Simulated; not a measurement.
Neutral cadmium, configuration [Kr] 4d10 5s1 5d1 (not the ground configuration). Method: scalar-relativistic Kohn-Sham, AM05, spin-polarised, spherical densities, point nucleus; open shells are filled with parallel spins first (spin-orbit coupling, left out, can overturn this in heavy ions); computed with a radial shooting solver on a logarithmic mesh with Libxc functionals.

Normalised radial functions P(r) = r R(r), r in bohr:

r	4s down	4p up	4d up
0.004569	0.1702	0.0123	0.0001
0.006343	0.2100	0.0218	0.0003
0.008805	0.2483	0.0382	0.0007
0.01222	0.2748	0.0658	0.0018
0.01697	0.2722	0.1101	0.0043
0.02337	0.2196	0.1743	0.0099
0.03244	0.0925	0.2618	0.0228
0.04503	-0.1101	0.3572	0.0499
0.06251	-0.3368	0.4178	0.1023
0.08678	-0.4584	0.3683	0.1917
0.1205	-0.3096	0.1337	0.3175
0.1672	0.1474	-0.2641	0.4431
0.2321	0.6232	-0.6021	0.4767
0.3223	0.5932	-0.5267	0.3033
0.4438	-0.1157	0.0737	-0.0967
0.6161	-0.9903	0.8490	-0.5965
0.8552	-1.2293	1.1673	-0.9134
1.187	-0.7946	0.8785	-0.8931
1.648	-0.2917	0.4063	-0.6416
2.288	-0.0575	0.1132	-0.3524
3.176	-0.0052	0.0169	-0.1425
4.409	-0.0002	0.0011	-0.0381
6.12	0.0000	0.0000	-0.0059
8.428	0.0000	0.0000	-0.0005
11.7	0.0000	0.0000	0.0000
16.24	0.0000	0.0000	0.0000
22.55	0.0000	0.0000	0.0000
31.3	0.0000	0.0000	0.0000

4s down: eigenvalue -111.26 eV, 3 radial nodes at r = 0.0382, 0.153, 0.426 bohr, <r> = 0.879 bohr, 90 % of the charge inside 1.28 bohr. 4p up: eigenvalue -72.448 eV, 2 radial nodes at r = 0.136, 0.430 bohr, <r> = 0.961 bohr, 90 % of the charge inside 1.42 bohr. 4d up: eigenvalue -17.360 eV, 1 radial node at r = 0.416 bohr, <r> = 1.28 bohr, 90 % of the charge inside 2.04 bohr.

The run behind this took 0.28 s on one thread (processor not recorded).
